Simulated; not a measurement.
The numbers below are computed, except where a source is named.
The terbium ion Tb40+, configuration [Ar] 3d7. Code: a radial shooting solver on a logarithmic mesh with Libxc functionals. Model: scalar-relativistic Kohn-Sham, SOGGA, spin-polarised, spherical densities, finite nucleus; open shells are filled with parallel spins first (spin-orbit coupling, left out, can overturn this in heavy ions); Fermi nuclear charge, rms radius 5.06 fm.

Unscreened Slater integrals over Kohn-Sham orbitals (eV). They are taken over the spin-up orbitals. Empty in this configuration: 4s.

integral,value
"F0(3d,3d)",120.91
"F2(3d,3d)",62.060
"F4(3d,3d)",40.036
"F0(3d,3p)",112.51
"F2(3d,3p)",54.184
"G1(3d,3p)",58.598
"G3(3d,3p)",38.946
"F0(3d,3s)",111.45
"G2(3d,3s)",44.826
"F0(3d,4s)",67.573
"G2(3d,4s)",6.4610
"F0(3p,3p)",107.58
"F2(3p,3p)",54.045
"F0(3p,3s)",106.57
"G1(3p,3s)",69.475
"F0(3p,4s)",66.285
"G1(3p,4s)",6.8695
"F0(3s,3s)",105.82
"F0(3s,4s)",66.057
"G0(3s,4s)",5.2289
"F0(4s,4s)",53.875

Derived for the open shells (J is the average intra-shell exchange parameter used in DFT+U). 3d: Racah B = F2/49 - 5 F4/441 = 0.8126 eV, C = 35 F4/441 = 3.177 eV, C/B = 3.91, F4/F2 = 0.645, J = (F2 + F4)/14 = 7.293 eV.

Cost: the run behind this needed 0.2 s on one thread (processor not recorded).
